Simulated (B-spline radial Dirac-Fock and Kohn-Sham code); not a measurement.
## Photoemission from Am at 6000 eV, detector at θ = 45°, φ = 0°

System: the free americium atom, [Rn] 5f7 7s2. The computed values come from an atomic code on a B-spline grid: Dirac-Hartree-Slater photoionisation with a Latter tail; cross sections with all multipoles, angular parameters from the dipole term and its interference with E2. Thresholds are tabulated edges, those marked * orbital energies of the model. For linearly polarised light dσ/dΩ = σ/(4π) [1 + β P₂(cos θ) + (δ + γ cos²θ) sin θ cos φ], with θ from the polarisation vector and φ the angle between the beam and the projection of the electron momentum on the plane normal to the polarisation. The dipole factor is 1 + βP₂ and the non-dipole term is the rest of the bracket. Open shells are filled statistically over j.

```csv
subshell,threshold (eV),σ (kb),β,γ,δ,dipole factor,non-dipole term,dσ/dΩ (kb/sr)
3p1/2,5739.0,16.3,0.75,0.54,0.294,1.188,+0.399,2.06
3p3/2,4698.0,43.7,1.24,0.21,0.038,1.311,+0.102,4.91
3d3/2,4096.0,58.6,1.05,-0.22,0.051,1.261,-0.040,5.70
3d5/2,3890.0,77.8,1.16,-0.09,0.049,1.289,+0.004,8.00
4s,1620.0,4.11,1.75,0.43,-0.006,1.438,+0.147,0.518
4p1/2,1438.0,5.38,1.67,0.05,-0.013,1.418,+0.007,0.611
4p3/2,1165.0,11.9,1.68,-0.06,0.009,1.420,-0.014,1.33
4d3/2,880.0,11.1,1.41,0.32,0.068,1.352,+0.161,1.34
4d5/2,829.0,14.7,1.35,0.43,0.063,1.338,+0.196,1.79
4f5/2,461.0,3.95,1.00,1.04,0.226,1.251,+0.525,0.559
4f7/2,446.0,4.81,0.97,1.06,0.230,1.242,+0.538,0.681
5s,365.0,1.17,1.77,0.25,-0.006,1.442,+0.084,0.143
5p1/2,298.0,1.42,1.72,0.01,-0.013,1.430,-0.007,0.160
5p3/2,219.0,2.93,1.73,-0.04,0.011,1.432,-0.008,0.332
5d3/2,116.0,2.20,1.45,0.41,0.065,1.363,+0.191,0.272
5d5/2,106.0,2.87,1.36,0.51,0.061,1.341,+0.223,0.357
5f5/2,7.62*,0.204,1.00,1.05,0.218,1.250,+0.527,0.0289
5f7/2,6.29*,0.241,0.96,1.08,0.223,1.240,+0.540,0.0341
6s,54.53*,0.241,1.77,0.21,-0.006,1.443,+0.071,0.0291
6p1/2,34.60*,0.244,1.73,0.00,-0.013,1.432,-0.008,0.0277
6p3/2,23.31*,0.444,1.74,-0.04,0.011,1.434,-0.005,0.0505
7s,5.29*,0.0201,1.77,0.21,-0.006,1.444,+0.069,0.00242
```
